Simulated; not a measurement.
Fractional charge and spin in the 6s shell of curium: the spin-up occupation runs from 0 to 1 and the spin-down occupation from 0 to 1; the fullest corner is Cm3+, [Xe] 4f14 5d10 5f(up 3.5, down 3.5) 6p6 6s(up 1, down 1). All-electron calculation, scalar-relativistic Kohn-Sham, r2SCAN, spin-polarised, spherical densities, finite nucleus; meta-GGA in the generalised Kohn-Sham scheme; Fermi nuclear charge, rms radius of each element as measured or else 0.836 A^(1/3) + 0.57 fm. Program: a radial shooting solver on a logarithmic mesh with Libxc functionals. Energy (eV) minus the two flat planes that join the four corners (they meet along the diagonal where the two added fractions sum to one electron); zero is where a piecewise linear energy would lie.

down \ up       0    0.25     0.5    0.75       1
0           0.000  -1.322  -1.761  -1.319   0.000
0.25       -1.322  -1.653  -1.110   0.303  -1.261
0.5        -1.761  -1.110   0.404  -1.065  -1.677
0.75       -1.319   0.303  -1.065  -1.583  -1.256
1           0.000  -1.261  -1.677  -1.256   0.000

Corners above the fullest one (they belong to Cm4+ and the next ion): (up 1, down 0) 87.720 eV, (up 0, down 1) 87.720 eV, (up 0, down 0) 190.82 eV. With half an added electron in each spin the energy lies 0.404 eV from the planes, and with half an added electron in spin up alone -1.761 eV. The planes are only a guide here: the flat-plane condition holds for ground states with one frontier orbital, while this shell lies below other occupied shells, so the corners above the fullest one are inner-hole states and not the ground states of those ions.

Cost: 15 timed runs behind this needed 0.61 to 0.74 s of wall time each (median 0.67 s), on one thread (processor not recorded).
